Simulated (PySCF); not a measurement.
Work out the structure from these simulated measurements.

Formula: C5H12Ge.

| Quantity | Value |
| --- | --- |
| Triplet | lowest triplet excitation (Tamm–Dancoff): 7.09 eV [TDA CAM-B3LYP/def2-SVPD] |
| 13C NMR | chemical shifts (computed TMS as zero) by class: 28.2 (1 C), 24.3 (2 C), 6.7 (2 C) ppm [GIAO HF/pcSseg-1] |
| Couplings | largest of the computed one-bond spin–spin couplings (means over like bonds): 13C–1H +134.7 (×4), 13C–1H +131.6 (×4), 13C–1H +130.1 (×2), 13C–13C +36.0 (×2), 13C–13C +33.2 (×2) Hz [B3LYP/pcJ-1 (pcSseg-1 on Ge), spin–dipole term left out] |
| Valence photoelectron | vertical ionisation energy: 9.57 eV [ΔSCF CAM-B3LYP/def2-SVPD] |
| Rotational structure | rotational constants A, B, C: 3.505, 2.036, 1.414 GHz [PBE0-D3(BJ)/def2-SVP] |
| 1H NMR | chemical shifts (computed TMS as zero) by class: 3.65 (2 H), 1.42 (4 H), 1.15 (2 H), 0.54 (4 H) ppm [GIAO HF/pcSseg-1] |
| Dipole | 0.76 D [CAM-B3LYP/def2-SVPD] |

Electronic properties: PySCF, gas phase, density fitting. Levels stand in brackets. Isolated species at its PBE0-D3(BJ)/def2-SVP geometry (one conformer only). Relativistic effects, spin–orbit coupling among them, are left out although an element past zinc is present. Each NMR value is the plain mean over a class of atoms that symmetry, rotation or inversion makes alike.

Problem. Give a SMILES that accounts for the data.

Solution. Numbering: `[CH2:1]1[CH2:2][CH2:3][GeH2:4][CH2:5][CH2:6]1`. 5 carbons fall into 3 classes; from least to most shielded: ring CH2 carbon [C1] (28.2 ppm), ring CH2 carbon [C2/C6] (24.3 ppm, 2 C), ring sp3 carbon bound to germanium [C3/C5] (6.7 ppm, 2 C). Hydrogen classes from least to most shielded: 2 H on a germanium bonded to 2 C and 2 H, Ge4 (3.65 ppm), 4 H on 2 ring CH2 carbons, C2/C6 (1.42 ppm, a mean of values up to 0.7 ppm apart in this geometry), 2 H on a ring CH2 carbon, C1 (1.15 ppm, a mean of values up to 0.5 ppm apart in this geometry), 4 H on 2 like atoms (sp3 carbon bound to germanium), C3/C5 (0.54 ppm). The couplings run between: +134.7 Hz, sp3 carbon bound to germanium [C3] and its hydrogen (with 3 like pairs); +131.6 Hz, ring CH2 carbon [C2] and its hydrogen (with 3 like pairs); +130.1 Hz, ring CH2 carbon [C1] and its hydrogen (with 1 like pair); +36.0 Hz, ring CH2 carbon [C1] and ring CH2 carbon [C2] (with 1 like pair); +33.2 Hz, ring CH2 carbon [C2] and sp3 carbon bound to germanium [C3] (with 1 like pair). The first electron is taken from the HOMO, whose largest Löwdin shares are 0.20 on each of 2 atoms of one kind (sp3 carbon bound to germanium) and 0.18 on the germanium bonded to 2 C and 2 H. The optimised geometry has point group Cs and is an asymmetric top. Structure: `[CH2]1CCC[CH2][GeH2]1`. Computed isomers that give other values at the same levels: `C=[CH][Ge]([CH3])([CH3])[CH3]` (rotational constant A: 2.881 GHz; this holds for the one conformer computed). The assignments are read from this structure; whether some other isomer fits the data as well wasn't checked. NMR values of atoms bound to Ge lack the spin–orbit term that these neighbours bring.

Run times: 5 timed runs behind this (inputs of 18 atoms) took 28 s to 4.3 min of wall time each (median 2.6 min), on one thread of Arm Neoverse N1 (where recorded). Of these: HF/pcSseg-1 NMR shielding, 28 s; PBE0-D3(BJ)/def2-SVP geometry optimisation (2 runs), 2.6 to 2.8 min each; TDDFT CAM-B3LYP/def2-SVPD, 4.3 min. This isn't a like-for-like benchmark. Some hosts were shared, so the times are rough.
